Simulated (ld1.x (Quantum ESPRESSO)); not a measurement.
**Pseudopotential generation for tin (Sn): PAW, LDA (PZ), fully relativistic.**

```
Element                 : tin (Sn)
Generator               : ld1.x (Quantum ESPRESSO) 7.5
Type                    : PAW
Functional              : LDA (PZ)
Relativity              : fully relativistic
Frozen core             : [Kr]
Valence charge          : 14
Reference configuration : 4d10 5s1.5 5p2.5
Partial waves           : 5s (bound): rcut 1.70, rcutus 2.30 bohr; 5s channel at 1.25 Ry: rcut 1.70, rcutus 2.30 bohr; 5p (bound): rcut 2.20, rcutus 2.45 bohr; 5p channel at 2.55 Ry: rcut 2.20, rcutus 2.45 bohr; 4d (bound): rcut 1.25, rcutus 1.45 bohr; 4d channel at -1.35 Ry: rcut 1.25, rcutus 1.45 bohr
Local potential         : all-electron potential smoothed inside 2.20 bohr (lloc = -1)
Core correction         : Bessel-smoothed model core inside 0.75 bohr
Augmentation charge     : PSQ, radius 1.40 bohr
```

Open shells are filled in proportion to 2j + 1 (rel_dist='average').

All-electron outer shells of the reference configuration (LDA (PZ), scalar-relativistic, ld1.x):

| shell | level (eV) | outermost node (bohr) | outermost maximum (bohr) |
| --- | --- | --- | --- |
| 4s | -134.43 | 0.40 | 0.74 |
| 4p | -90.33 | 0.41 | 0.79 |
| 4d | -26.64 | 0.39 | 0.88 |
| 5s | -11.26 | 0.98 | 1.99 |
| 5p | -4.19 | 1.09 | 2.52 |

Q: Does the generator finish with these settings?

A: Yes, a potential is produced and its reference levels are reproduced.

Q: Tests: 4d10 5s2 5p2; 4d10 5s2 5p1; 4d10 5s2 5p0; 4d10 5s2 5p2.3; 4d10 5s0 5p0; 4d10 5s1 5p0; 4d9 5s2 5p2. Which has the largest error in its energy relative to the reference configuration, and how large is it?

A: 4d9 5s2 5p2, with -99 meV (all-electron minus pseudo) on +29.26 eV.

The ghost test of this file was not conclusive.

The calculation behind this needed 2.7 s of wall time on one thread (processor not recorded).
